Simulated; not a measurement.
All-electron calculation, non-relativistic Kohn-Sham, LDA (Slater exchange, Perdew-Wang correlation), spin-polarised, spherical densities, point nucleus; open shells are filled with parallel spins first (spin-orbit coupling, left out, can overturn this in heavy ions). Program: a radial shooting solver on a logarithmic mesh with Libxc functionals. Response by self-consistent Sternheimer equations with the Hartree and adiabatic LDA kernel. For heavy and open-shell atoms this level of theory can miss by tens of per cent. Estimate the static dipole polarisabilities of Rn8+ ([Xe] 4f14 5d10) and Pt ([Xe] 4f14 5d9 6s1) and the C6 coefficients of the three pairs.

Answer. alpha = 1.434 and 56.33 bohr^3; C6 = 5.252 (Rn8+-Rn8+), 32.83 (Rn8+-Pt), 518.8 (Pt-Pt) hartree bohr^6.

Cost: of two timed runs behind this, the shorter took 1.6 s of wall time and the longer 5.1 s, on one thread (processor not recorded).
